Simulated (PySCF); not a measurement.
Family: closo-carboranes with the two carbons farthest apart. All species are isolated molecules in the gas phase. Each species was relaxed from one start; no search for lower structures was made at this level.

The HOMO–LUMO gap from two functionals at the same geometries (PBE0-D3(BJ)/def2-SVP), both in PySCF: PBE-D3(BJ)/def2-SVP and PBE0-D3(BJ)/def2-SVP. 

```json
[
 {"species": "closo-1,5-C2B3H5", "PBE-D3(BJ)/def2-SVP (eV)": "6.14"},
 {"species": "closo-1,10-C2B8H10", "PBE-D3(BJ)/def2-SVP (eV)": "5.71"},
 {"species": "closo-1,12-C2B10H12", "PBE-D3(BJ)/def2-SVP (eV)": "6.88"}
]
```

Problem. What does PBE0-D3(BJ)/def2-SVP give for each?

Solution. 
- closo-1,5-C2B3H5: 8.35
- closo-1,10-C2B8H10: 7.68
- closo-1,12-C2B10H12: 9.05
Over these rows, drawn at random from the members with no instability flagged (it was tested for open shells, ions and some series alone), PBE minus PBE0-D3(BJ): mean -2.12 eV, from -2.21 eV to -1.98 eV.
